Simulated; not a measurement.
`[Cl][GeH2][SeH]` + `S[CH2][GaH2]` → `S[CH2][GeH2][Cl]` + `[GaH2][SeH]`  (redistribution)

Program: an electronic-structure code. Geometries: PBE0-D4/def2-TZVP. ΔE: electronic, gas phase. CBS: MP2 limit from def2 TZ/QZ plus the TZ coupled-cluster correction, frozen cores. Functionals use def2-TZVPP. B3LYP here is the variant with VWN-RPA as its local correlation; programs differ in this. HSE06 is defined as in plane-wave codes. For Ga, Ge, Se outer-core shells are correlated without core-valence functions, which leaves a few kJ/mol of doubt a bond. Scalar relativity is left out up to krypton. One conformer a species, not always the lowest. Close contacts that the SMILES don't draw, and that count in the energies: Ga···S 2.62 Å in `S[CH2][GaH2]`.

`[Cl][GeH2][SeH]`:

Z-matrix (Å, degrees):
```
Ge
Se 1 2.348
Cl 1 2.148 2 104.6
H 1 1.534 2 112.1 3 -116.2
H 1 1.534 2 112.2 3 116.2
H 2 1.471 1 91.7 3 179.5
```

`S[CH2][GaH2]`:

```xyz
8

S     1.279   -0.651    0.725
C    -0.551   -0.475    0.618
Ga   -0.219    1.000   -0.651
H     1.452   -1.330   -0.421
H    -0.875   -0.180    1.614
H    -1.010   -1.418    0.336
H     0.014    0.610   -2.150
H    -0.089    2.445   -0.070
```

`S[CH2][GeH2][Cl]`:

Z-matrix (Å, degrees):
```
C
Ge 1 1.953
S 1 1.805 2 112.6
H 1 1.093 2 108.0 3 116.8
H 1 1.091 2 110.5 3 -125.4
Cl 2 2.164 1 106.1 3 59.3
H 2 1.537 1 112.8 3 175.1
H 2 1.532 1 111.8 3 -56.8
H 3 1.344 1 96.8 2 -52.1
```

`[GaH2][SeH]`:

Z-matrix (Å, degrees):
```
Ga
Se 1 2.322
H 1 1.560 2 118.4
H 1 1.560 2 115.1 3 -180.0
H 2 1.468 1 93.6 3 -0.0
```

```json
{"level": "LDA (SPW92)", "ΔE (kcal/mol)": "-11.4", "difference from CCSD(T)/CBS": "1.8"}
{"level": "revPBE-D4", "ΔE (kcal/mol)": "-11.8", "difference from CCSD(T)/CBS": "1.4"}
{"level": "BLYP-D4", "ΔE (kcal/mol)": "-12.7", "difference from CCSD(T)/CBS": "0.5"}
{"level": "r2SCAN-D4", "ΔE (kcal/mol)": "-12.1", "difference from CCSD(T)/CBS": "1.1"}
{"level": "B97M-V", "ΔE (kcal/mol)": "-12.5", "difference from CCSD(T)/CBS": "0.7"}
{"level": "PBE0-D4", "ΔE (kcal/mol)": "-12.7", "difference from CCSD(T)/CBS": "0.5"}
{"level": "B3LYP-D4", "ΔE (kcal/mol)": "-13.4", "difference from CCSD(T)/CBS": "-0.2"}
{"level": "r2SCAN0-D4", "ΔE (kcal/mol)": "-12.9", "difference from CCSD(T)/CBS": "0.3"}
{"level": "HSE06-D4", "ΔE (kcal/mol)": "-12.6", "difference from CCSD(T)/CBS": "0.6"}
{"level": "BHLYP-D4", "ΔE (kcal/mol)": "-14.4", "difference from CCSD(T)/CBS": "-1.2"}
{"level": "CAM-B3LYP-D4", "ΔE (kcal/mol)": "-14.0", "difference from CCSD(T)/CBS": "-0.8"}
{"level": "ωB97X-V", "ΔE (kcal/mol)": "-13.6", "difference from CCSD(T)/CBS": "-0.4"}
{"level": "ωB97M-V", "ΔE (kcal/mol)": "-13.1", "difference from CCSD(T)/CBS": "0.1"}
{"level": "B2PLYP", "ΔE (kcal/mol)": "-13.4", "difference from CCSD(T)/CBS": "-0.2"}
{"level": "PBE-QIDH", "ΔE (kcal/mol)": "-13.2", "difference from CCSD(T)/CBS": "0.0"}
{"level": "PBE", "ΔE (kcal/mol)": "-11.7", "difference from CCSD(T)/CBS": "1.5"}
{"level": "BLYP", "ΔE (kcal/mol)": "-12.7", "difference from CCSD(T)/CBS": "0.5"}
{"level": "PBE0", "ΔE (kcal/mol)": "-12.6", "difference from CCSD(T)/CBS": "0.6"}
{"level": "B3LYP", "ΔE (kcal/mol)": "-13.4", "difference from CCSD(T)/CBS": "-0.2"}
{"level": "r2SCANh", "ΔE (kcal/mol)": "-12.3", "difference from CCSD(T)/CBS": "0.9"}
{"level": "r2SCAN0", "ΔE (kcal/mol)": "-12.8", "difference from CCSD(T)/CBS": "0.4"}
{"level": "BHLYP", "ΔE (kcal/mol)": "-14.5", "difference from CCSD(T)/CBS": "-1.3"}
{"level": "CAM-B3LYP", "ΔE (kcal/mol)": "-13.9", "difference from CCSD(T)/CBS": "-0.7"}
{"level": "LC-ωPBE", "ΔE (kcal/mol)": "-13.3", "difference from CCSD(T)/CBS": "-0.1"}
{"level": "RPA@PBE/def2-TZVPP", "ΔE (kcal/mol)": "-12.7", "difference from CCSD(T)/CBS": "0.5"}
{"level": "HF/def2-SVP", "ΔE (kcal/mol)": "-17.6", "difference from CCSD(T)/CBS": "-4.4"}
{"level": "MP2/def2-SVP", "ΔE (kcal/mol)": "-15.6", "difference from CCSD(T)/CBS": "-2.4"}
{"level": "CCSD/def2-SVP", "ΔE (kcal/mol)": "-15.7", "difference from CCSD(T)/CBS": "-2.5"}
{"level": "CCSD(T)/def2-SVP", "ΔE (kcal/mol)": "-15.3", "difference from CCSD(T)/CBS": "-2.1"}
{"level": "HF/def2-TZVPP", "ΔE (kcal/mol)": "-16.5", "difference from CCSD(T)/CBS": "-3.3"}
{"level": "MP2/def2-TZVPP", "ΔE (kcal/mol)": "-13.3", "difference from CCSD(T)/CBS": "-0.1"}
{"level": "SCS-MP2/def2-TZVPP", "ΔE (kcal/mol)": "-13.6", "difference from CCSD(T)/CBS": "-0.4"}
{"level": "CCSD/def2-TZVPP", "ΔE (kcal/mol)": "-14.0", "difference from CCSD(T)/CBS": "-0.8"}
{"level": "CCSD(T)/def2-TZVPP", "ΔE (kcal/mol)": "-13.4", "difference from CCSD(T)/CBS": "-0.2"}
{"level": "HF/def2-QZVPP", "ΔE (kcal/mol)": "-16.5", "difference from CCSD(T)/CBS": "-3.3"}
{"level": "MP2/def2-QZVPP", "ΔE (kcal/mol)": "-13.2", "difference from CCSD(T)/CBS": "0.0"}
{"level": "SCS-MP2/def2-QZVPP", "ΔE (kcal/mol)": "-13.6", "difference from CCSD(T)/CBS": "-0.4"}
{"level": "HF/CBS(def2)", "ΔE (kcal/mol)": "-16.5", "difference from CCSD(T)/CBS": "-3.3"}
{"level": "MP2/CBS(def2)", "ΔE (kcal/mol)": "-13.1", "difference from CCSD(T)/CBS": "0.1"}
{"level": "CCSD/CBS(def2)", "ΔE (kcal/mol)": "-13.8", "difference from CCSD(T)/CBS": "-0.6"}
{"level": "CCSD(T)/CBS", "ΔE (kcal/mol)": "-13.2", "difference from CCSD(T)/CBS": "0"}
```

Largest T1 diagnostic among the species: 0.013.

From r2SCAN to r2SCAN0 (25 % exact exchange), in def2-TZVPP and without D4, ΔE moves by −0.7 kcal/mol. Leaving LDA and LC-ωPBE aside and taking each functional with its dispersion term where it has one, the values, not all of them listed here, spread over 2.7 kcal/mol, from BHLYP-D4 to PBE-D4. At CCSD(T), def2-SVP lies −2.1 kcal/mol from the extrapolated value and def2-TZVPP −0.2 kcal/mol.

CCSD(T)/CBS has its own doubt, a few kJ/mol and more with outer-core shells, so smaller differences from it don't rank the levels.

Wall times of runs on species here (5 to 9 atoms): BLYP-D4/def2-TZVPP single point (4 runs), 1.4 to 2.1 s each; LC-wPBE/def2-TZVPP single point (3 runs), 2.7 to 3.1 s each; CCSD(T)/def2-SVP single point (4 runs), 2.4 to 5.5 s each; r2SCAN0-D4/def2-TZVPP single point (4 runs), 4 to 6 s each; MP2/def2-QZVPP single point (3 runs), 11 to 20 s each; PBE0-D4/def2-TZVP vibrational analysis (4 runs), 51 s to 2.8 min each. They ran on 2 to 4 threads of Arm Neoverse V2 or Intel Xeon Platinum 8259CL (where recorded). Some hosts were shared, so the times are rough. The program was a development build.
